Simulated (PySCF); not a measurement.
Al2(mu-Br)2(OH)4 (Al2Br2H4O4), SMILES [OH][Al]([OH])[Br].[OH][Al]([OH])[Br] (of the two monomers; the molecule is their bridged dimer), neutral, multiplicity 1.

The structure is a stationary point at PBE0-D3(BJ)/def2-SVP. The isomer is the one that the SMILES or the coordinates give; other isomers of the formula were not compared. The values are those of a single conformer.

The numbers are results of PBE0-D3(BJ)/def2-SVP (PySCF), not measurements.

Frequencies are harmonic and unscaled.

Computed vibrational spectrum:
```csv
mode,ν (cm⁻¹),IR (km/mol),moving atoms (share of kinetic energy)
1,22,0.1,"O 60 %, Br 28 %"
2,47,6.7,"O 67 %, H 31 %"
3,63,107.4,"O 54 %, H 28 %, Br 18 %"
4,116,1.5,"O 46 %, Br 35 %, Al 15 %"
5,146,0.5,"H 75 %, Al 11 %"
6,151,8.6,"O 54 %, H 20 %, Br 18 %, Al 8 %"
7,159,14.7,"O 65 %, Al 20 %, Br 11 %"
8,172,14.5,"O 47 %, H 28 %, Br 17 %"
9,173,109.0,"O 44 %, H 42 %, Br 14 %"
10,178,0.7,"O 52 %, Al 18 %, Br 18 %, H 12 %"
11,183,13.2,"H 81 %, O 13 %"
12,187,1.2,"O 33 %, H 31 %, Br 28 %"
13,203,110.0,"H 43 %, O 39 %, Br 17 %"
14,204,8.3,"Br 40 %, O 39 %, H 19 %"
15,242,0.8,"Al 65 %, H 18 %, Br 11 %"
16,292,110.2,"Al 52 %, O 19 %, Br 18 %, H 12 %"
17,307,38.7,"Al 51 %, O 23 %, H 14 %, Br 12 %"
18,390,326.6,"Al 77 %, Br 11 %, O 9 %"
19,507,441.2,"H 79 %, O 18 %"
20,528,51.0,"H 80 %, O 16 %"
21,570,16.4,"H 70 %, O 28 %"
22,572,311.4,"H 71 %, O 28 %"
23,794,235.2,"O 62 %, Al 26 %, H 13 %"
24,808,8.5,"O 61 %, Al 28 %, H 11 %"
25,960,10.9,"Al 49 %, O 44 %"
26,965,193.6,"Al 49 %, O 44 %"
27,3987,228.2,H 94 %
28,3987,43.8,H 94 %
29,4015,8.4,H 94 %
30,4017,210.4,H 94 %
```
